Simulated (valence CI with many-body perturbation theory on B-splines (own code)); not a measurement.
Which ion has this spectrum?

A relativistic CI+MBPT calculation for an atom or ion with 71 electrons gives these levels (cm⁻¹):

| J | Parity | E | g |
| --- | --- | --- | --- |
| 3/2 | even | 0 | 0.75 |
| 5/2 | even | 270575 | 1.06 |
| 3/2 | even | 283750 | 1.16 |
| 1/2 | even | 297973 | 1.79 |
| 9/2 | even | 297995 | 1.03 |
| 7/2 | even | 298397 | 1.04 |
| 5/2 | even | 357763 | 1.21 |
| 7/2 | even | 563727 | 1.14 |
| 9/2 | even | 577818 | 1.13 |
| 3/2 | even | 587170 | 1.10 |
| 1/2 | even | 594759 | 1.54 |
| 5/2 | even | 595601 | 1.33 |
| 11/2 | even | 601949 | 1.09 |
| 7/2 | even | 621566 | 1.08 |

The energies are calculated, and their last digits are not significant.

Task: Which is it?
A. Mt38+
B. Hs37+
C. Ds39+
D. Bh36+

Result: C. Ds39+, ground level (5d3/2^3) J=3/2.

The calculation behind this took 50 s (wall time) on one thread of Intel Xeon at 2.3 GHz. The host was shared with other jobs, which can slow a run.
